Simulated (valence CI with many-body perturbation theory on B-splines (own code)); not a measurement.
**Forbidden lines of Cf⁴⁷⁺**

Computed by relativistic CI+MBPT: five valence electrons over a frozen Dirac-Fock core [Kr] 4d10, a basis of 7 s, 7 p, 7 d, 7 f, 4 g, 2 h functions for each j, with the one-electron correlation potential Σ1, the two-electron term Σ2, the three-electron term Σ3, Breit, model QED; selected CI, second order for the rest (own B-spline code, finite nucleus).

The last digits are not significant, and no measured levels were compared; by estimate large intervals hold to a few tenths of a per cent, small ones and those within an open d or f shell to about a per cent. Among the levels kept, up to 520 cm⁻¹ of a level comes from second order outside the variational space, and about a tenth of that is noise between levels of different J, which matters for small intervals. Only levels of the ground parity were solved; by the run's estimate the other parity begins above the list, which can be wrong where configurations are misplaced.

Lines 1 to 50 of 120 in falling wavelength, among levels below 422060 cm⁻¹, chosen from the decays that carry over 1 % of a level's rate. Wavelengths and rates use the calculated energies. Weak lines are less certain than strong ones. Lines between different terms over intervals too small for the method are left out, as are lines whose strength nearly cancels. Where a level lies close to another of its J and parity, the split of strength between their lines is uncertain.

Levels are named by their leading jj configuration (3d3/2^4 stands for four electrons in 3d with j = 3/2), which in mixed levels can hold well under half, so a name can repeat and another be missing. Letters in brackets count levels of one name in rising energy.

```csv
λ vac (Å),Upper,Lower,Type,A (s⁻¹),Branch %
42740,(4f5/2^3 4f7/2^2) J=21/2,(4f5/2^3 4f7/2^2) J=19/2,M1,1.15e-01,100.0
18090,(4f5/2^4 4f7/2) J=13/2,(4f5/2^4 4f7/2) J=11/2 [a],M1,2.66e+00,2.6
13870,(4f5/2^3 4f7/2^2) J=17/2 [b],(4f5/2^3 4f7/2^2) J=19/2,M1,9.69e-01,1.2
9961,(4f5/2^3 4f7/2^2) J=17/2 [b],(4f5/2^3 4f7/2^2) J=15/2 [b],M1,9.37e+00,12.1
7557,(4f5/2^4 4f7/2) J=11/2 [a],(4f5/2^4 4f7/2) J=9/2 [a],M1,4.86e+01,100.0
6759,(4f5/2^4 4f7/2) J=1/2,(4f5/2^4 4f7/2) J=3/2 [a],M1,1.69e+02,96.5
4664,(4f5/2^4 4f7/2) J=3/2 [b],(4f5/2^4 4f7/2) J=5/2 [b],M1,1.10e+02,3.2
4619,(4f5/2^4 4f7/2) J=13/2,(4f5/2^4 4f7/2) J=15/2,M1,1.01e+02,97.4
4462,(4f5/2^4 4f7/2) J=9/2 [b],(4f5/2^4 4f7/2) J=7/2 [b],M1,2.31e+02,6.3
3772,(4f5/2^4 4f7/2) J=11/2 [b],(4f5/2^4 4f7/2) J=9/2 [b],M1,2.35e+02,12.8
3614,(4f5/2^3 4f7/2^2) J=19/2,(4f5/2^3 4f7/2^2) J=17/2 [a],M1,3.16e+02,99.6
2867,(4f5/2^3 4f7/2^2) J=17/2 [b],(4f5/2^3 4f7/2^2) J=17/2 [a],M1,1.20e+01,15.5
2717,(4f5/2^4 4f7/2) J=9/2 [b],(4f5/2^4 4f7/2) J=11/2 [a],M1,1.98e+02,5.4
2696,(4f5/2^3 4f7/2^2) J=7/2 [b],(4f5/2^3 4f7/2^2) J=5/2 [a],M1,8.88e+02,1.3
2486,(4f5/2^4 4f7/2) J=5/2 [b],(4f5/2^4 4f7/2) J=7/2 [b],M1,7.43e+02,3.7
2144,(4f5/2^4 4f7/2) J=9/2 [a],(4f5/2^4 4f7/2) J=7/2 [a],M1,2.99e+03,99.9
2091,(4f5/2^3 4f7/2^2) J=11/2 [b],(4f5/2^3 4f7/2^2) J=11/2 [a],M1,4.14e+02,1.4
2083,(4f5/2^4 4f7/2) J=7/2 [c],(4f5/2^3 4f7/2^2) J=5/2 [a],M1,4.29e+02,3.0
2000,(4f5/2^3 4f7/2^2) J=13/2 [b],(4f5/2^3 4f7/2^2) J=11/2 [a],M1,4.97e+02,1.3
1998,(4f5/2^4 4f7/2) J=9/2 [b],(4f5/2^4 4f7/2) J=9/2 [a],M1,2.47e+02,6.8
1938,(4f5/2^3 4f7/2^2) J=17/2 [b],(4f5/2^3 4f7/2^2) J=15/2 [a],M1,1.19e+01,15.3
1857,(4f5/2^3 4f7/2^2) J=13/2 [c],(4f5/2^3 4f7/2^2) J=11/2 [a],M1,1.14e+03,3.3
1730,(4f5/2^4 4f7/2) J=11/2 [b],(4f5/2^4 4f7/2) J=13/2,M1,7.56e+02,41.1
1727,(4f5/2^3 4f7/2^2) J=9/2 [c],(4f5/2^3 4f7/2^2) J=9/2 [a],M1,1.33e+03,3.0
1635,(4f5/2^3 4f7/2^2) J=13/2 [a],(4f5/2^4 4f7/2) J=11/2 [b],M1,6.70e+02,1.0
1609,(4f5/2^4 4f7/2) J=7/2 [b],(4f5/2^4 4f7/2) J=5/2 [a],M1,5.36e+03,48.0
1579,(4f5/2^4 4f7/2) J=11/2 [b],(4f5/2^4 4f7/2) J=11/2 [a],M1,2.30e+02,12.5
1346,(4f5/2^4 4f7/2) J=7/2 [b],(4f5/2^4 4f7/2) J=7/2 [a],M1,2.94e+03,26.3
1306,(4f5/2^4 4f7/2) J=11/2 [b],(4f5/2^4 4f7/2) J=9/2 [a],M1,6.17e+02,33.6
1250,(4f5/2^3 4f7/2^2) J=9/2 [d],(4f5/2^3 4f7/2^2) J=9/2 [a],M1,1.91e+03,2.5
1226,(4f5/2^3 4f7/2^2) J=11/2 [a],(4f5/2^4 4f7/2) J=9/2 [b],M1,1.42e+03,1.7
1159,(4f5/2^3 4f7/2^2) J=3/2 [b],(4f5/2^4 4f7/2) J=3/2 [b],M1,4.92e+03,8.8
1135,(4f5/2^3 4f7/2^2) J=9/2 [b],(4f5/2^4 4f7/2) J=11/2 [b],M1,2.88e+03,4.3
1117,(4f5/2^3 4f7/2^2) J=7/2 [b],(4f5/2^4 4f7/2) J=5/2 [b],M1,7.76e+02,1.1
1076,(4f5/2^3 4f7/2^2) J=5/2 [b],(4f5/2^4 4f7/2) J=5/2 [b],M1,3.58e+03,3.3
1051,(4f5/2^4 4f7/2) J=5/2 [b],(4f5/2^4 4f7/2) J=3/2 [a],M1,4.98e+03,24.8
1034,(4f5/2^4 4f7/2) J=9/2 [b],(4f5/2^4 4f7/2) J=7/2 [a],M1,2.98e+03,81.5
995.9,(4f5/2^4 4f7/2) J=7/2 [c],(4f5/2^4 4f7/2) J=5/2 [b],M1,2.92e+03,20.8
982.0,(4f5/2^4 4f7/2) J=3/2 [b],(4f5/2^4 4f7/2) J=1/2,M1,6.80e+02,19.7
976.8,(4f5/2^4 4f7/2) J=5/2 [b],(4f5/2^4 4f7/2) J=5/2 [a],M1,2.42e+03,12.0
971.9,(4f5/2^3 4f7/2^2) J=11/2 [b],(4f5/2^4 4f7/2) J=11/2 [b],M1,1.74e+03,5.9
931.8,(4f5/2^3 4f7/2^2) J=7/2 [b],(4f5/2^4 4f7/2) J=9/2 [b],M1,2.59e+03,3.7
928.3,(4f5/2^3 4f7/2^2) J=3/2 [b],(4f5/2^4 4f7/2) J=5/2 [b],M1,1.09e+04,19.4
912.0,(4f5/2^3 4f7/2^2) J=7/2 [a],(4f5/2^4 4f7/2) J=7/2 [b],M1,1.42e+04,10.8
910.7,(4f5/2^3 4f7/2^2) J=15/2 [a],(4f5/2^4 4f7/2) J=13/2,M1,8.40e+03,11.2
873.3,(4f5/2^4 4f7/2) J=5/2 [b],(4f5/2^4 4f7/2) J=7/2 [a],M1,2.69e+03,13.4
873.2,(4f5/2^3 4f7/2^2) J=9/2 [a],(4f5/2^4 4f7/2) J=9/2 [a],M1,1.55e+04,9.4
872.7,(4f5/2^3 4f7/2^2) J=9/2 [b],(4f5/2^4 4f7/2) J=9/2 [b],M1,2.61e+04,39.0
857.5,(4f5/2^4 4f7/2) J=3/2 [b],(4f5/2^4 4f7/2) J=3/2 [a],M1,6.21e+02,18.0
849.1,(4f5/2^3 4f7/2^2) J=11/2 [c],(4f5/2^4 4f7/2) J=11/2 [b],M1,4.10e+04,63.7
```

Timing: the calculation behind this needed 9.6 min (wall time) on one thread of Arm Neoverse V1. The host was shared with other jobs, which can slow a run.
